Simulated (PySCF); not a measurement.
## Computed properties of In(H)(vinyl)2 (C4H7In), SMILES C=[CH][InH][CH]=C

In(H)(vinyl)2 (C₄H₇In), SMILES C=[CH][InH][CH]=C. Geometry: B3LYP-D3(BJ)/def2-SVP. The structure was generated by enumeration; whether it is a known compound was not checked. The def2 effective core potentials stand for the cores of In; spin–orbit coupling is left out. The values are those of a single conformer. All values are computed for the isolated molecule unless a solvent is named; none is compared with measurement here.

**Structure.** The optimised structure has C2v symmetry. All 30 harmonic modes at B3LYP-D3(BJ)/def2-SVP (PySCF) are real, so it is a minimum. With heavy atoms numbered as in [InH:1]([CH:3]=[CH2:4])[CH:8]=[CH2:9], the shortest bond between them is C3–C4 at 1.342 Å and the longest In1–C3 at 2.162 Å.

**Vibrations.** The strongest infrared lines (harmonic, unscaled, degenerate partners summed) lie at 433 cm⁻¹ (210 km/mol, H 56 %, C 28 %, In 17 %), 1740 cm⁻¹ (191 km/mol, H 98 %), 482 cm⁻¹ (91 km/mol, H 66 %, C 31 %). The softest mode is at 45 cm⁻¹ and the zero-point energy is 55.2 kcal/mol.

**Electronic structure.** CAM-B3LYP/def2-TZVP (PySCF) places the frontier levels at -8.69 and -0.84 eV, a gap of 7.85 eV, and gives a dipole moment of 0.55 D and a mean polarisability of 87.4 bohr³. PBE/def2-TZVP (PySCF) at the same geometry gives -6.18 and -2.49 eV, so its gap is 4.16 eV narrower. An orbital gap is neither the optical nor the fundamental gap.

**Excitations.** TDA-B3LYP/def2-SVPD (PySCF) has S1 at 4.22 eV (294 nm, f = 0.000, dark); the most intense of the 10 singlets computed lies at 6.51 eV (f = 0.21). T1 (TDA) is at 3.91 eV, 0.31 eV under S1. TDA-PBE/def2-SVPD (PySCF) puts S1 at 3.84 eV. No vertical singlet excitation falls in the visible range (under 3.1 eV).
